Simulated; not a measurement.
The numbers below are computed, except where a source is named.
Md3+, 98 electrons, occupied as [Rn] 5f11 7s1 (not the ground configuration).

Code: a radial shooting solver on a logarithmic mesh with Libxc functionals. Model: scalar-relativistic Kohn-Sham, PBEsol, spin-polarised, spherical densities, point nucleus; open shells are filled with parallel spins first (spin-orbit coupling, left out, can overturn this in heavy ions).

Energy parts (hartree):
part                       energy
total                 -35643.5860
kinetic                44076.1011
electron-nucleus      -92110.9505
Hartree                12943.1622
exchange-correlation    -551.8987

Orbitals (lengths in bohr, moments of r in powers of bohr):
[
 {"orbital": "1s up", "occ.": "1", "eigenvalue (hartree)": "-5390.612", "<1/r>": "148.1"},
 {"orbital": "1s down", "occ.": "1", "eigenvalue (hartree)": "-5390.612", "<1/r>": "148.1"},
 {"orbital": "2s up", "occ.": "1", "eigenvalue (hartree)": "-1047.048", "<1/r>": "34.90"},
 {"orbital": "2s down", "occ.": "1", "eigenvalue (hartree)": "-1047.047", "<1/r>": "34.90"},
 {"orbital": "2p up", "occ.": "3", "eigenvalue (hartree)": "-835.3606", "<1/r>": "27.26"},
 {"orbital": "2p down", "occ.": "3", "eigenvalue (hartree)": "-835.3594", "<1/r>": "27.26"},
 {"orbital": "3s up", "occ.": "1", "eigenvalue (hartree)": "-272.9848", "<1/r>": "12.70"},
 {"orbital": "3s down", "occ.": "1", "eigenvalue (hartree)": "-272.9671", "<1/r>": "12.70"},
 {"orbital": "3p up", "occ.": "3", "eigenvalue (hartree)": "-215.5417", "<1/r>": "10.60"},
 {"orbital": "3p down", "occ.": "3", "eigenvalue (hartree)": "-215.5228", "<1/r>": "10.60"},
 {"orbital": "3d up", "occ.": "5", "eigenvalue (hartree)": "-173.3085", "<1/r>": "9.711"},
 {"orbital": "3d down", "occ.": "5", "eigenvalue (hartree)": "-173.2932", "<1/r>": "9.711"},
 {"orbital": "4s up", "occ.": "1", "eigenvalue (hartree)": "-74.17981", "<1/r>": "5.563"},
 {"orbital": "4s down", "occ.": "1", "eigenvalue (hartree)": "-74.16759", "<1/r>": "5.562"},
 {"orbital": "4p up", "occ.": "3", "eigenvalue (hartree)": "-55.52337", "<1/r>": "4.739"},
 {"orbital": "4p down", "occ.": "3", "eigenvalue (hartree)": "-55.51271", "<1/r>": "4.738"},
 {"orbital": "4d up", "occ.": "5", "eigenvalue (hartree)": "-39.43518", "<1/r>": "4.272"},
 {"orbital": "4d down", "occ.": "5", "eigenvalue (hartree)": "-39.42325", "<1/r>": "4.272"},
 {"orbital": "4f up", "occ.": "7", "eigenvalue (hartree)": "-23.26896", "<1/r>": "3.933"},
 {"orbital": "4f down", "occ.": "7", "eigenvalue (hartree)": "-23.25119", "<1/r>": "3.933"},
 {"orbital": "5s up", "occ.": "1", "eigenvalue (hartree)": "-18.23383", "<1/r>": "2.581"},
 {"orbital": "5s down", "occ.": "1", "eigenvalue (hartree)": "-18.18159", "<1/r>": "2.584"},
 {"orbital": "5p up", "occ.": "3", "eigenvalue (hartree)": "-12.23181", "<1/r>": "2.180"},
 {"orbital": "5p down", "occ.": "3", "eigenvalue (hartree)": "-12.16674", "<1/r>": "2.183"},
 {"orbital": "5d up", "occ.": "5", "eigenvalue (hartree)": "-6.68325", "<1/r>": "1.836"},
 {"orbital": "5d down", "occ.": "5", "eigenvalue (hartree)": "-6.60982", "<1/r>": "1.839"},
 {"orbital": "6s up", "occ.": "1", "eigenvalue (hartree)": "-3.64087", "<1/r>": "1.114"},
 {"orbital": "6s down", "occ.": "1", "eigenvalue (hartree)": "-3.57874", "<1/r>": "1.109"},
 {"orbital": "6p up", "occ.": "3", "eigenvalue (hartree)": "-2.18769", "<1/r>": "0.8680"},
 {"orbital": "6p down", "occ.": "3", "eigenvalue (hartree)": "-2.13837", "<1/r>": "0.8647"},
 {"orbital": "5f up", "occ.": "7", "eigenvalue (hartree)": "-1.60736", "<1/r>": "1.316"},
 {"orbital": "5f down", "occ.": "4", "eigenvalue (hartree)": "-1.53551", "<1/r>": "1.312"},
 {"orbital": "7s up", "occ.": "1", "eigenvalue (hartree)": "-1.01331", "<1/r>": "0.4552"},
 {"orbital": "6d up", "occ.": "0", "eigenvalue (hartree)": "-1.00075", "<1/r>": "0.5816"},
 {"orbital": "7s down", "occ.": "0", "eigenvalue (hartree)": "-0.96183", "<1/r>": "0.4554"},
 {"orbital": "6d down", "occ.": "0", "eigenvalue (hartree)": "-0.95513", "<1/r>": "0.5830"},
 {"orbital": "7p up", "occ.": "0", "eigenvalue (hartree)": "-0.70818", "<1/r>": "0.3594"}
]

The highest occupied level is 7s up at -27.573 eV. Summed over all electrons, <r^2> = 53.03 bohr^2, which gives a Langevin (diamagnetic) susceptibility term of -42 x 10^-6 cm^3/mol. Spin moment in Bohr magnetons: 4.

Timing: the calculation behind this took 0.44 s of wall time on one thread (processor not recorded).
